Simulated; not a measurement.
Results of a calculation; reference values are marked as such.
Species: the silicon ion Si5+. Configuration: [He] 2s2 2p4.5 3d0.5 (fractional occupations, a model configuration). Code: a radial shooting solver on a logarithmic mesh with Libxc functionals. Model: Dirac Kohn-Sham, LDA (Slater exchange, Perdew-Wang correlation), spin-unpolarised, spherical densities, point nucleus; open shells fill j = l - 1/2 first.

Unscreened Slater integrals over Kohn-Sham orbitals (cm^-1). Large and small components are both included. Empty in this configuration: 3s1/2.

\begin{tabular}{lr}
integral & value \\ \hline
F0(3d3/2,3d3/2) & 119560 \\
F2(3d3/2,3d3/2) & 60847 \\
F0(3d3/2,2p3/2) & 155840 \\
F2(3d3/2,2p3/2) & 33137 \\
G1(3d3/2,2p3/2) & 24916 \\
G3(3d3/2,2p3/2) & 14136 \\
F0(3d3/2,2p1/2) & 155860 \\
G1(3d3/2,2p1/2) & 24755 \\
F0(3d3/2,2s1/2) & 155460 \\
G2(3d3/2,2s1/2) & 20917 \\
F0(3d3/2,3s1/2) & 122720 \\
G2(3d3/2,3s1/2) & 57938 \\
F0(2p3/2,2p3/2) & 403960 \\
F2(2p3/2,2p3/2) & 187860 \\
F0(2p3/2,2p1/2) & 404720 \\
G2(2p3/2,2p1/2) & 187910 \\
F0(2p3/2,2s1/2) & 381200 \\
G1(2p3/2,2s1/2) & 225570 \\
F0(2p3/2,3s1/2) & 167080 \\
G1(2p3/2,3s1/2) & 15368 \\
F0(2p1/2,2p1/2) & 405490 \\
F0(2p1/2,2s1/2) & 381800 \\
G1(2p1/2,2s1/2) & 225500 \\
F0(2p1/2,3s1/2) & 167160 \\
G1(2p1/2,3s1/2) & 15369 \\
F0(2s1/2,2s1/2) & 366150 \\
F0(2s1/2,3s1/2) & 165090 \\
G0(2s1/2,3s1/2) & 12211 \\
F0(3s1/2,3s1/2) & 126960 \\
\end{tabular}

Time and hardware: the run behind this needed 0.1 s of wall time on one thread (processor not recorded).
